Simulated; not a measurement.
Species: Ga3+. Configuration: [Ne] 3s2 3p5.75 3d10 4f0.25 (fractional occupations, a model configuration). Method: Dirac Kohn-Sham, Wu-Cohen GGA, spin-unpolarised, spherical densities, point nucleus; open shells are shared between the two j in proportion to 2j + 1; computed with a radial shooting solver on a logarithmic mesh with Libxc functionals.

Normalised radial functions P(r) = r R(r) (large component), r in bohr:

| r | 4s1/2 | 4p1/2 | 4f5/2 |
|---|---|---|---|
| 0.007019 | 0.0817 | 0.0057 | 0.0000 |
| 0.009362 | 0.0998 | 0.0093 | 0.0000 |
| 0.01259 | 0.1190 | 0.0153 | 0.0000 |
| 0.01679 | 0.1352 | 0.0248 | 0.0000 |
| 0.02257 | 0.1442 | 0.0399 | 0.0000 |
| 0.0301 | 0.1379 | 0.0618 | 0.0000 |
| 0.04047 | 0.1068 | 0.0933 | 0.0000 |
| 0.05398 | 0.0448 | 0.1320 | 0.0000 |
| 0.07258 | -0.0512 | 0.1746 | 0.0000 |
| 0.0968 | -0.1582 | 0.2051 | 0.0001 |
| 0.1301 | -0.2381 | 0.2009 | 0.0002 |
| 0.1736 | -0.2268 | 0.1355 | 0.0004 |
| 0.2334 | -0.0804 | -0.0067 | 0.0010 |
| 0.3113 | 0.1606 | -0.1870 | 0.0024 |
| 0.4185 | 0.3709 | -0.3288 | 0.0051 |
| 0.5582 | 0.3682 | -0.3221 | 0.0105 |
| 0.7504 | 0.0833 | -0.1188 | 0.0215 |
| 1.001 | -0.3524 | 0.2153 | 0.0427 |
| 1.346 | -0.7235 | 0.5597 | 0.0849 |
| 1.795 | -0.8119 | 0.7386 | 0.1577 |
| 2.413 | -0.6126 | 0.6766 | 0.2730 |
| 3.218 | -0.3042 | 0.4257 | 0.3994 |
| 4.327 | -0.0913 | 0.1756 | 0.4969 |
| 5.771 | -0.0151 | 0.0431 | 0.4356 |
| 7.759 | -0.0010 | 0.0047 | 0.2394 |
| 10.35 | 0.0000 | 0.0002 | 0.0743 |
| 13.91 | 0.0000 | 0.0000 | 0.0099 |

4s1/2 (empty): eigenvalue -38.445 eV, 3 radial nodes at r = 0.0626, 0.259, 0.796 bohr, <r> = 1.92 bohr, 90 % of the charge inside 2.82 bohr. 4p1/2 (empty): eigenvalue -29.011 eV, 2 radial nodes at r = 0.231, 0.838 bohr, <r> = 2.23 bohr, 90 % of the charge inside 3.30 bohr. 4f5/2: eigenvalue -9.901 eV, 0 radial nodes, <r> = 5.03 bohr, 90 % of the charge inside 7.26 bohr.

The run behind this took 0.19 s of wall time on one thread (processor not recorded).
